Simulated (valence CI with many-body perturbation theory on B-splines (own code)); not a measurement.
Lr96+: electric-dipole lines

Calculated by configuration interaction combined with many-body perturbation theory (CI+MBPT): five valence electrons over a frozen Dirac-Fock core [He], a basis of 9 s, 9 p, 8 d, 6 f, 3 g, 1 h functions for each j, with the one-electron correlation potential Σ1 (screened to all orders), the two-electron term Σ2, the three-electron term Σ3, Breit, model QED; selected single and double excitations, second order for the rest (own B-spline code, finite nucleus).

No measured spectrum was set against this ion. As an estimate, large intervals hold to a few tenths of a per cent, small ones and those within an open d or f shell to about a per cent. Among the levels kept, up to 1500 cm⁻¹ of a level comes from second order outside the variational space, and about a tenth of that is noise between levels of different J, which matters for small intervals.

Lines 1 to 50 of 263 in falling wavelength, among levels below 26930 eV, chosen from the strongest by gf and those to the six lowest levels. Wavelengths and rates use the calculated energies. Electric multipoles are in the length gauge, E1 and E2 with the static RPA response of the core. Weak lines are less certain than strong ones. Lines between different terms over intervals too small for the method are left out, as are lines whose strength nearly cancels. The highest levels of a list are the least certain.

Levels are named by their leading jj configuration (3d3/2^4 stands for four electrons in 3d with j = 3/2), which in mixed levels can hold well under half, so a name can repeat and another be missing. Letters in brackets count levels of one name in rising energy.

```
λ vac (nm)                               Upper                               Lower   A (s⁻¹)  S (a.u.) with core polarisation  S without
     11.38          (2s^2 2p1/2^2 4f7/2) J=7/2          (2s^2 2p1/2^2 4d5/2) J=5/2  1.53e+10                         8.93e-02   8.93e-02
     5.706          (2s^2 2p1/2^2 4f5/2) J=5/2          (2s^2 2p1/2^2 4d3/2) J=3/2  1.13e+11                         6.23e-02   6.23e-02
     5.017          (2s^2 2p1/2^2 4d5/2) J=5/2          (2s^2 2p1/2^2 4p3/2) J=3/2  2.78e+11                         1.04e-01   1.04e-01
     2.200  (2s^2 2p1/2 2p3/2 3d5/2) J=5/2 [a]  (2s^2 2p1/2 2p3/2 3p3/2) J=5/2 [b]  1.55e+11                         4.90e-03   4.90e-03
     2.193  (2s^2 2p1/2 2p3/2 3d5/2) J=3/2 [b]  (2s^2 2p1/2 2p3/2 3p3/2) J=1/2 [b]  3.59e+11                         7.47e-03   7.47e-03
     2.183  (2s^2 2p1/2 2p3/2 3d5/2) J=3/2 [a]  (2s^2 2p1/2 2p3/2 3p3/2) J=3/2 [b]  2.55e+11                         5.23e-03   5.23e-03
     2.139          (2s 2p1/2^2 2p3/2^2) J=5/2          (2s^2 2p1/2 2p3/2^2) J=5/2  4.53e+10                         1.31e-03   1.31e-03
     2.108  (2s^2 2p1/2 2p3/2 3d5/2) J=5/2 [b]  (2s^2 2p1/2 2p3/2 3p3/2) J=3/2 [b]  5.49e+11                         1.52e-02   1.52e-02
     2.105  (2s^2 2p1/2 2p3/2 3d5/2) J=7/2 [b]  (2s^2 2p1/2 2p3/2 3p3/2) J=5/2 [b]  6.93e+11                         2.55e-02   2.55e-02
     2.093          (2s^2 2p1/2^2 3d5/2) J=5/2          (2s^2 2p1/2^2 3p3/2) J=3/2  8.88e+11                         2.41e-02   2.41e-02
     2.080          (2s 2p1/2^2 2p3/2^2) J=5/2          (2s^2 2p1/2 2p3/2^2) J=3/2  5.84e+10                         1.55e-03   1.56e-03
     2.069      (2s^2 2p1/2 2p3/2 3d5/2) J=9/2      (2s^2 2p1/2 2p3/2 3p3/2) J=7/2  9.08e+11                         3.97e-02   3.97e-02
     2.067  (2s^2 2p1/2 2p3/2 3d5/2) J=7/2 [a]  (2s^2 2p1/2 2p3/2 3p3/2) J=5/2 [a]  9.70e+11                         3.38e-02   3.38e-02
     2.021  (2s^2 2p1/2 2p3/2 3d5/2) J=5/2 [a]  (2s^2 2p1/2 2p3/2 3p3/2) J=3/2 [a]  6.35e+11                         1.55e-02   1.55e-02
     2.015  (2s^2 2p1/2 2p3/2 3d5/2) J=3/2 [a]  (2s^2 2p1/2 2p3/2 3p3/2) J=1/2 [a]  5.81e+11                         9.37e-03   9.37e-03
     1.947  (2s^2 2p1/2 2p3/2 3d5/2) J=7/2 [b]      (2s^2 2p1/2 2p3/2 3p3/2) J=7/2  2.25e+11                         6.55e-03   6.55e-03
     1.886  (2s^2 2p1/2 2p3/2 3d5/2) J=3/2 [b]  (2s^2 2p1/2 2p3/2 3p3/2) J=3/2 [a]  4.95e+11                         6.56e-03   6.56e-03
     1.884          (2s 2p1/2^2 2p3/2^2) J=1/2          (2s^2 2p1/2 2p3/2^2) J=1/2  1.45e+11                         9.54e-04   9.56e-04
     1.637          (2s 2p1/2^2 2p3/2^2) J=3/2          (2s^2 2p1/2 2p3/2^2) J=5/2  1.75e+11                         1.51e-03   1.52e-03
     1.602          (2s 2p1/2^2 2p3/2^2) J=3/2          (2s^2 2p1/2 2p3/2^2) J=3/2  4.83e+10                         3.91e-04   3.92e-04
     1.358          (2s^2 2p1/2^2 4d3/2) J=3/2          (2s^2 2p1/2^2 4p1/2) J=1/2  1.08e+13                         5.33e-02   5.33e-02
     1.333          (2s^2 2p1/2^2 4p3/2) J=3/2             (2s^2 2p1/2^2 4s) J=1/2  1.19e+13                         5.56e-02   5.56e-02
     1.270          (2s^2 2p1/2^2 4p3/2) J=3/2      (2s 2p1/2^2 2p3/2 3p1/2) J=1/2  1.17e+12                         4.72e-03   4.72e-03
    0.5844  (2s 2p1/2^2 2p3/2 3p3/2) J=5/2 [a]     (2s 2p1/2^2 2p3/2 3s) J=3/2 [b]  2.37e+12                         1.40e-03   1.40e-03
    0.5729  (2s^2 2p1/2 2p3/2 3d3/2) J=5/2 [b]  (2s^2 2p1/2 2p3/2 3p1/2) J=3/2 [b]  2.06e+13                         1.15e-02   1.15e-02
    0.5714  (2s^2 2p1/2 2p3/2 3d3/2) J=3/2 [b]  (2s^2 2p1/2 2p3/2 3p1/2) J=3/2 [b]  2.00e+13                         7.35e-03   7.35e-03
    0.5689  (2s^2 2p1/2 2p3/2 3d5/2) J=5/2 [b]     (2s 2p1/2^2 2p3/2 3s) J=3/2 [b]  2.82e+12                         1.54e-03   1.54e-03
    0.5669  (2s^2 2p1/2 2p3/2 3d3/2) J=1/2 [b]  (2s^2 2p1/2 2p3/2 3p1/2) J=3/2 [b]  2.36e+13                         4.24e-03   4.24e-03
    0.5604  (2s 2p1/2^2 2p3/2 3d3/2) J=5/2 [a]  (2s 2p1/2^2 2p3/2 3p1/2) J=3/2 [a]  1.66e+13                         8.67e-03   8.67e-03
    0.5593  (2s 2p1/2^2 2p3/2 3d3/2) J=5/2 [a]      (2s 2p1/2^2 2p3/2 3p1/2) J=5/2  1.91e+13                         9.89e-03   9.89e-03
    0.5588  (2s 2p1/2^2 2p3/2 3d3/2) J=3/2 [b]  (2s 2p1/2^2 2p3/2 3p1/2) J=3/2 [b]  1.56e+13                         5.38e-03   5.38e-03
    0.5585          (2s^2 2p1/2^2 3d3/2) J=3/2          (2s^2 2p1/2^2 3p1/2) J=1/2  3.58e+13                         1.23e-02   1.23e-02
    0.5581  (2s 2p1/2^2 2p3/2 3p3/2) J=3/2 [a]     (2s 2p1/2^2 2p3/2 3s) J=3/2 [a]  3.82e+13                         1.31e-02   1.31e-02
    0.5581  (2s^2 2p1/2 2p3/2 3d3/2) J=5/2 [a]      (2s^2 2p1/2 2p3/2 3p1/2) J=5/2  8.83e+12                         4.54e-03   4.54e-03
    0.5578  (2s 2p1/2^2 2p3/2 3d3/2) J=5/2 [b]  (2s 2p1/2^2 2p3/2 3p1/2) J=3/2 [b]  3.62e+13                         1.86e-02   1.86e-02
    0.5578  (2s 2p1/2^2 2p3/2 3d3/2) J=3/2 [b]      (2s 2p1/2^2 2p3/2 3p1/2) J=1/2  1.82e+13                         6.24e-03   6.24e-03
    0.5577  (2s 2p1/2^2 2p3/2 3d3/2) J=3/2 [a]  (2s 2p1/2^2 2p3/2 3p1/2) J=3/2 [a]  2.88e+13                         9.85e-03   9.85e-03
    0.5569      (2s 2p1/2^2 2p3/2 3d3/2) J=7/2      (2s 2p1/2^2 2p3/2 3p1/2) J=5/2  3.60e+13                         2.45e-02   2.45e-02
    0.5565  (2s 2p1/2^2 2p3/2 3d3/2) J=3/2 [a]      (2s 2p1/2^2 2p3/2 3p1/2) J=5/2  7.50e+12                         2.55e-03   2.55e-03
    0.5561  (2s^2 2p1/2 2p3/2 3d3/2) J=5/2 [a]  (2s^2 2p1/2 2p3/2 3p1/2) J=3/2 [a]  2.71e+13                         1.38e-02   1.38e-02
    0.5559  (2s^2 2p1/2 2p3/2 3p3/2) J=1/2 [a]     (2s^2 2p1/2 2p3/2 3s) J=3/2 [b]  1.23e+13                         2.09e-03   2.09e-03
    0.5554  (2s^2 2p1/2 2p3/2 3d3/2) J=3/2 [a]  (2s^2 2p1/2 2p3/2 3p1/2) J=3/2 [a]  1.32e+13                         4.45e-03   4.45e-03
    0.5550  (2s^2 2p1/2 2p3/2 3p3/2) J=3/2 [a]     (2s^2 2p1/2 2p3/2 3s) J=3/2 [b]  2.93e+13                         9.87e-03   9.87e-03
    0.5546  (2s 2p1/2^2 2p3/2 3d3/2) J=1/2 [a]  (2s 2p1/2^2 2p3/2 3p1/2) J=3/2 [a]  3.71e+13                         6.24e-03   6.24e-03
    0.5546  (2s 2p1/2^2 2p3/2 3p3/2) J=5/2 [b]     (2s 2p1/2^2 2p3/2 3s) J=3/2 [b]  4.38e+13                         2.21e-02   2.21e-02
    0.5545  (2s^2 2p1/2 2p3/2 3d3/2) J=3/2 [a]      (2s^2 2p1/2 2p3/2 3p1/2) J=1/2  2.02e+13                         6.79e-03   6.79e-03
    0.5544      (2s^2 2p1/2 2p3/2 3d3/2) J=7/2      (2s^2 2p1/2 2p3/2 3p1/2) J=5/2  3.64e+13                         2.45e-02   2.45e-02
    0.5530  (2s^2 2p1/2 2p3/2 3p3/2) J=1/2 [a]         (2s^2 2p1/2 2p3/2 3s) J=1/2  3.20e+13                         5.34e-03   5.34e-03
    0.5528  (2s 2p1/2^2 2p3/2 3d3/2) J=1/2 [b]      (2s 2p1/2^2 2p3/2 3p1/2) J=1/2  2.97e+13                         4.95e-03   4.95e-03
    0.5521  (2s^2 2p1/2 2p3/2 3p3/2) J=3/2 [a]         (2s^2 2p1/2 2p3/2 3s) J=1/2  1.13e+13                         3.76e-03   3.76e-03
```

Run time: the calculation behind this took 3.7 min of wall time on one thread of Intel Xeon Platinum 8259CL (Skylake/Cascade Lake). The host was shared with other jobs, which can slow a run.
